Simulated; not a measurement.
Ga(F)2(OMe) (CH3F2GaO), SMILES [F][Ga]([O]C)[F].

Coordinates come from a r2SCAN-D4/def2-SVP optimisation. The structure was generated by enumeration; whether it is a known compound was not checked. The values are those of a single conformer.

Two levels are set side by side: PBE/def2-SVPD and PBE0/def2-SVPD. Energy differences of separate SCF runs at the same geometry; the states with an electron removed or added have multiplicity 2 and 2. Differences are taken from unrounded values.

| quantity | PBE |
|---|---|
| vertical ionisation energy (eV) | 10.97 |
| vertical singlet–triplet gap (eV) | 5.01 |

These are the PBE values. What does PBE0 give? (Estimate from the structure and the level; the computed values follow.)


```json
[
 {"quantity": "vertical ionisation energy (eV)", "PBE0": "11.22", "PBE minus PBE0": "-0.25"},
 {"quantity": "vertical singlet–triplet gap (eV)", "PBE0": "5.35", "PBE minus PBE0": "-0.34"}
]
```
